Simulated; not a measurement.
A nudged elastic band was laid between two geometries of C$_{2}$H$_{6}$BNS$_{2}$ (12 atoms, charge 0, multiplicity 1).

Computed with RKS PBE0-D4/def2-SVP.

```json
{
  "movable images": "7",
  "climbing image": "yes",
  "spring": "5.0 eV/Å²",
  "optimiser": "quadratic models (default)",
  "start path": "through a guess of the saddle point",
  "force threshold": "0.03 eV/Å",
  "iteration limit": "60",
  "end points": "relaxed"
}
```

First end point:

```xyz
12
Properties=species:S:1:pos:R:3
C 0.277 -0.286 1.543
C 0.303 0.682 0.374
S 2.003 1.232 -0.096
S 1.485 0.446 -2.018
B -0.030 0.094 -1.064
N -1.179 -0.557 -1.502
H 0.888 -1.177 1.331
H -0.756 -0.618 1.744
H 0.660 0.174 2.467
H -0.299 1.581 0.594
H -1.977 -0.711 -0.899
H -1.299 -0.916 -2.440
```

Last end point:

```xyz
12
Properties=species:S:1:pos:R:3
C 0.593 -0.467 1.477
C 0.608 0.177 0.115
S 1.116 1.925 0.106
S 1.497 -0.775 -1.242
B -0.212 -0.304 -1.095
N -1.450 -0.369 -1.704
H 1.574 -0.379 1.969
H 0.326 -1.532 1.405
H -0.151 0.031 2.121
H 0.045 2.387 0.795
H -2.278 0.051 -1.306
H -1.593 -0.802 -2.607
```

Q: Which bonds break or form, and what moves?

A: Bonds broken: C2–H10, S3–S4. Bonds formed: C2–S4, S3–H10.

Q: Give the energies along the band, and the barrier.

A: The forces met the threshold. The highest image is number 4 of 0 to 8, 83.7 kcal/mol above the first end and 71.1 kcal/mol above the last; the last end lies 12.6 kcal/mol above the first. Neighbouring images differ by up to 2.6 eV, so the band resolves the path poorly. A vibrational analysis at the climbing image gives one clearly imaginary mode, 1679i cm⁻¹: a first-order saddle point. The orbitals stay closed-shell, which can raise the energy where a bond breaks towards radicals; this wasn't checked here.

```csv
image,path coordinate (Å),energy (kcal/mol),C2–H10 (Å),S3–S4 (Å),C2–S4 (Å)
0,0.00,0.0,1.10,2.14,2.68
1,0.48,0.4,1.10,2.14,2.68
2,0.96,2.7,1.10,2.15,2.68
3,1.44,30.1,1.17,2.35,2.70
4,1.92,83.7,1.52,2.71,2.62
5,2.76,23.1,2.17,2.93,2.02
6,3.59,16.0,2.38,3.03,1.88
7,4.43,14.1,2.38,3.04,1.88
8,5.26,12.6,2.38,3.04,1.88
```

Q: What is the geometry of the highest image?

A: 
```xyz
12
Properties=species:S:1:pos:R:3:forces:R:3
C 0.394 -0.308 1.594 0.00 -0.01 0.01
C 0.278 0.458 0.320 0.00 0.01 -0.01
S 1.241 1.804 -0.065 0.00 0.00 0.00
S 1.638 -0.230 -1.815 0.00 0.00 0.00
B -0.034 -0.123 -1.123 0.00 0.00 0.00
N -1.253 -0.525 -1.669 0.01 0.00 0.00
H 1.038 -1.177 1.379 0.00 0.00 0.00
H -0.582 -0.698 1.921 0.00 0.00 0.00
H 0.855 0.281 2.398 0.00 0.00 0.00
H -0.053 1.828 0.889 0.00 0.00 0.00
H -2.136 -0.485 -1.180 0.00 0.00 0.00
H -1.310 -0.881 -2.614 0.00 0.00 0.00
```

Time of the run: 10 min on 2 threads of Arm Neoverse V2, on a shared host, peak memory 0.33 GiB.
